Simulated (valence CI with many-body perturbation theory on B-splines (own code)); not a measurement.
Results of a calculation; reference values are marked as such.
## Basis-set convergence for Fm LXXIX

Method: configuration interaction combined with many-body perturbation theory (CI+MBPT): four valence electrons over a frozen Dirac-Fock core [Ar], a basis of 7 s, 7 p, 8 d, 6 f, 4 g, 1 h functions for each j, with the one-electron correlation potential Σ1 (screened to all orders), the two-electron term Σ2, the three-electron term Σ3, Breit, model QED; selected single and double excitations, second order for the rest, scaled by the run's own slope (own B-spline code, finite nucleus).

No measured spectrum was set against this ion. As an estimate, large intervals hold to a few tenths of a per cent, small ones and those within an open d or f shell to about a per cent. Only levels of the ground parity were solved; by the run's estimate the other parity begins above the list, which can be wrong where configurations are misplaced.

The reference run has the lowest level (3d3/2^4) J=0 and an ionisation energy of 10662.6 eV. Its largest variational space holds 9880 state functions.

Levels are named by their leading jj configuration (3d3/2^4 stands for four electrons in 3d with j = 3/2), which in mixed levels can hold well under half, so a name can repeat and another be missing.

Changed runs:
A. basis 6 s, 6 p, 5 d, 5 f, 1 g
B. basis 5 s, 5 p, 4 d, 4 f

Excitation energies of the reference run in cm⁻¹, and shifts in cm⁻¹:

| Level | Reference | A | B |
| --- | --- | --- | --- |
| (3d3/2^3 3d5/2) J=1 | 2308560 | -242 | -412 |
| (3d3/2^3 3d5/2) J=4 | 2427820 | +59 | +349 |
| (3d3/2^3 3d5/2) J=2 | 2496850 | -2.4 | +536 |
| (3d3/2^3 3d5/2) J=3 | 2529820 | +20 | +579 |
| Ionisation energy (eV) | 10662.6 | -0.076 | -0.13 |

Cost: 3 timed runs behind this needed 13 to 19 s of wall time each, on one thread of Arm Neoverse V1. The hosts were shared with other jobs, which can slow a run.
